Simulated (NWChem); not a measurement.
Al2H4F2; SMILES of its parts [AlH2][F].[F][AlH2]

```xyz
8

Al     0.0000    -1.4197     0.0000
Al     0.0000     1.4197     0.0000
F      1.1804     0.0000     0.0000
H      0.0000    -2.1049     1.4197
H      0.0000    -2.1049    -1.4197
F     -1.1804     0.0000     0.0000
H      0.0000     2.1049     1.4197
H      0.0000     2.1049    -1.4197
```
Atoms are numbered in this order, from 1.

Level: PBE0/def2-SVP (NWChem), optimised geometry, unscaled harmonic frequencies. 

Task: List the harmonic frequencies with IR intensities, and the thermochemistry.

Result: 
```tsv
frequency (cm⁻¹)	IR intensity (km/mol)
122	0.4
363	0.0
406	0.0
420	0.0
444	0.0
487	1.2
493	0.0
570	322.2
591	226.5
592	0.0
665	0.0
740	595.8
747	537.9
786	0.0
1980	139.7
1988	0.0
1996	0.0
2001	484.1
```

```json
{
  "zero_point_energy": "22.0 kcal/mol",
  "thermal correction to the enthalpy at 298.15 K (with zero-point energy)": "26.4 kcal/mol",
  "heat capacity Cv": "22.5 cal/(mol K)",
  "entropy at 298.15 K and 1 atm (symmetry number 4)": "73.2 cal/(mol K)",
  "dipole_moment": "0.00 D"
}
```

Rigid rotor and harmonic oscillator.
